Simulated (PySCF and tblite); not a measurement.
Results of a calculation; reference values are marked as such.
C8H6S2, numbered as in [SH:1][c:2]1[cH:3][cH:4][cH:5][c:6]2[cH:7][cH:8][s:9][c:10]12.

Level: B3LYP-D3(BJ)/def2-SVP//GFN2-xTB, thermal terms from GFN2-xTB, symmetry numbers and mirror pairs counted. Conformers within 2.5 kcal/mol (GFN2-xTB free energy) were kept, 4 at most. Run with PySCF (density fitting) and tblite.

Rotational constants are equilibrium values for the commonest isotopes; dipoles come from the energy level named.

Torsions listed: H1–S1–C2–C3.

| conformer | shape | symmetry |
| --- | --- | --- |
| 1 | 180° | Cs |
| 2 | -1° | Cs |

(1) Give the rotational constants and dipole components, as needed to look for these species in a jet-cooled rotational spectrum.

(2) Which type of transition is strongest for conformer 1?

The minima are those of GFN2-xTB; planar forms about aryl–S or allylic bonds may be saddles in DFT.

## Answers

(1) 
```
conformer  A (MHz)  B (MHz)  C (MHz)  abs μa (D)  abs μb (D)  abs μc (D)     κ  Ic−Ia−Ib (u Å²)
        1     1451     1065      614        1.40        0.19        0.00  0.08              0.0
        2     1446     1078      618        0.13        1.14        0.01  0.11              0.0
```

(2) a-type, since that component is clearly the largest; the top is asymmetric (κ = 0.08).

The run behind this (16 atoms in its input) took 77 s (wall time) on one thread of Arm Neoverse V1. The host was shared with other jobs, which can slow a run.
